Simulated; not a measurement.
Results of a calculation; reference values are marked as such.
Exchange energies: the exact (Fock) value of the Kohn-Sham orbitals and density-functional approximations, as 100 (|E| - |E exact|)/|E exact|, negative where the magnitude is too small. Species: Og [Rn] 5f14 6d10 7s2 7p6; Mc [Rn] 5f14 6d10 7s2 7p3; Ac2+ [Rn] 7s1; Ra [Rn] 7s2; Zn [Ar] 3d10 4s2. Code: a radial shooting solver on a logarithmic mesh with Libxc functionals. Model: non-relativistic Kohn-Sham, PBE, spin-polarised, spherical densities, point nucleus. Every spin shell is full or empty, so the densities are truly spherical. Functionals are evaluated on that one density, not self-consistently.

functional             Og        Mc      Ac2+        Ra        Zn
exact (hartree)  -645.760  -620.459  -408.069  -401.304  -69.4351
LDA                 -3.22     -3.26     -3.67     -3.69     -5.62
revPBE              -0.30     -0.30     -0.30     -0.30     +0.18
RPBE                -0.28     -0.28     -0.27     -0.27     +0.27
PW86                -0.54     -0.54     -0.46     -0.46     +0.56
WC                  -0.56     -0.57     -0.63     -0.64     -0.68
AM05                -3.09     -3.12     -3.50     -3.51     -5.09
SOGGA               -1.57     -1.59     -1.77     -1.78     -2.34
B86b                -0.07     -0.07     -0.05     -0.05     +0.48
G96                 +0.45     +0.44     +0.43     +0.43     +0.67
EV93                -0.64     -0.63     -0.59     -0.58     +0.57
TPSS                -0.54     -0.54     -0.49     -0.49     +0.35
revTPSS             -0.90     -0.90     -0.94     -0.93     -0.40
r2SCAN              -0.30     -0.29     -0.24     -0.24     +0.26
MVS                 -0.02     -0.01     +0.02     +0.02     +0.25

Time and hardware: 5 timed runs behind this took 0.2 to 0.4 s of wall time each (median 0.34 s), on one thread (processor not recorded).
